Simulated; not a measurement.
Cost and result for the atomization energy of C2H3FGeO (`F/C=[C]1\[O][GeH2]1`) (8 atoms, 8 bonds).

The species carries charge 0 and has multiplicity 1. Correlated methods include outer-core shells of Ge, which these sets cover unevenly. Scalar relativity is left out up to krypton. The structure was optimised at the PBE0-D4/def2-TZVP level. Program: an electronic-structure code. All runs use 4 threads of an Arm Neoverse V2 on a shared host. Times are those of one run each, without the atoms' runs, and a repeat can differ threefold. Electronic energies, without spin–orbit coupling; frozen cores. CCSD(T)/CBS adds CCSD(T) − MP2 in def2-TZVPP to the MP2 limit, and its time is that of the two runs behind it. T1 = 0.016. With those shells the extrapolation isn't a true limit. B3LYP takes the VWN-RPA correlation (the form of Gaussian; ORCA's B3LYP/G).

CCSD(T)/CBS is a level of theory with its own doubt, some kJ/mol a heavy atom from the limit and from the frozen cores, so smaller differences don't rank the functionals.

```tsv
level	functions	wall time
PBE-D4/def2-TZVPP (with forces)	214	2.3 s
PBE0-D4/def2-TZVPP	214	2.6 s
B3LYP-D4/def2-TZVPP (with forces)	214	3.7 s
r2SCAN-D4/def2-TZVPP (with forces)	214	4.1 s
B2PLYP/def2-TZVPP	214	4.2 s
ωB97X-V/def2-TZVPP	214	6.5 s
ωB97M-V/def2-TZVPP (with forces)	214	9 s
MP2/def2-QZVPP	407	16 s
CCSD(T)/def2-TZVPP	214	2 min
CCSD(T)/CBS(def2)	–	2.3 min
```

(1) What atomization energy does each give, and how far from CCSD(T)/CBS? (An estimate is asked.)

Answers

(1) The program gave:
| level | atomization (kJ/mol) | difference from CCSD(T)/CBS | per bond |
| --- | --- | --- | --- |
| PBE-D4/def2-TZVPP (with forces) | 3053.8 | 130.6 | 16.3 |
| PBE0-D4/def2-TZVPP | 2934.8 | 11.6 | 1.5 |
| B3LYP-D4/def2-TZVPP (with forces) | 2905.0 | -18.2 | -2.3 |
| r2SCAN-D4/def2-TZVPP (with forces) | 2952.1 | 28.9 | 3.6 |
| B2PLYP/def2-TZVPP | 2886.1 | -37.1 | -4.6 |
| ωB97X-V/def2-TZVPP | 2929.4 | 6.2 | 0.8 |
| ωB97M-V/def2-TZVPP (with forces) | 2915.0 | -8.2 | -1.0 |
| MP2/def2-QZVPP | 2986.3 | 63.1 | 7.9 |
| CCSD(T)/def2-TZVPP | 2839.0 | -84.2 | -10.5 |
| CCSD(T)/CBS(def2) | 2923.2 | 0.0 | 0.0 |

From PBE to PBE0 (25 % exact exchange), in def2-TZVPP and without D4, the atomization energy moves by −116.5 kJ/mol: exact exchange takes away binding that semilocal exchange gives to molecules. The D4 term adds +24.4 kJ/mol with B3LYP and +12.6 kJ/mol with PBE0; it sums over pairs of atoms, weighted by their polarisabilities, and B3LYP, whose exchange is more repulsive, gets the larger term. In def2-TZVPP, CCSD(T) changes the Hartree–Fock value by +941.5 kJ/mol (the triples alone add +76.4 kJ/mol) and MP2 changes it by +1038.6 kJ/mol; breaking electron pairs costs correlation energy, which Hartree–Fock lacks.

For some Ge, Se and Sn compounds the MP2-based and the directly extrapolated limit differ by 10 to 25 kJ/mol.
